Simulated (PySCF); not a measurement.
Someone meant to run M062X/3-21G in PySCF on C$_{4}$H$_{6}$F$_{2}$, singlet, at a GFN2-xTB geometry.

Input for PySCF:
```python
from pyscf import gto, scf, dft

mol = gto.Mole()
mol.atom = '''
    C     1.66464376    0.07596798    0.76667042
    C     0.67483047    0.39107029   -0.04264446
    F     0.65355063    1.58505111   -0.68109376
    C    -0.54017171   -0.42977971   -0.38046721
    C    -1.79714813    0.13679934    0.27095397
    F    -0.34428284   -1.72508535    0.04759314
    H     1.67162151   -0.87393885    1.26621127
    H     2.48420585    0.75004782    0.93582920
    H    -0.65597881   -0.47869059   -1.47275106
    H    -1.68395096    0.13171039    1.35261424
    H    -1.95406054    1.15631962   -0.06958928
    H    -2.65817333   -0.46948776    0.00211467
'''
mol.basis = '3-1g'
mol.verbose = 3
mol.build()

mf = dft.RKS(mol)
mf.xc = 'm062x'
mf.kernel()
mf.analyze()
```

It wrote (shortened):

```
Traceback (most recent call last):
  File "site-packages/pyscf/gto/basis/__init__.py", line 695, in load
  File "site-packages/basis_set_exchange/api.py", line 213, in get_basis
  File "site-packages/basis_set_exchange/api.py", line 84, in _get_basis_metadata
KeyError: 'Basis set 3-1g does not exist'

During handling of the above exception, another exception occurred:

Traceback (most recent call last):
  File "input.py", line 20, in <module>
  File "site-packages/pyscf/gto/mole.py", line 2563, in build
  File "site-packages/pyscf/gto/mole.py", line 458, in format_basis
  File "site-packages/pyscf/gto/mole.py", line 493, in converter
  File "site-packages/pyscf/gto/mole.py", line 486, in load
  File "site-packages/pyscf/gto/basis/__init__.py", line 698, in load
pyscf.lib.exceptions.BasisNotFoundError: 3-1g
```

Problem. What went wrong, and how is it mended?

Solution. The basis name is misspelt as 3-1g. The run stops with an error: `pyscf.lib.exceptions.BasisNotFoundError: 3-1g`. Mend: type 3-21G.
```diff
 '''
-mol.basis = '3-1g'
+mol.basis = '3-21g'
 mol.build()
```
The mended run converges to -353.60458 Eh.
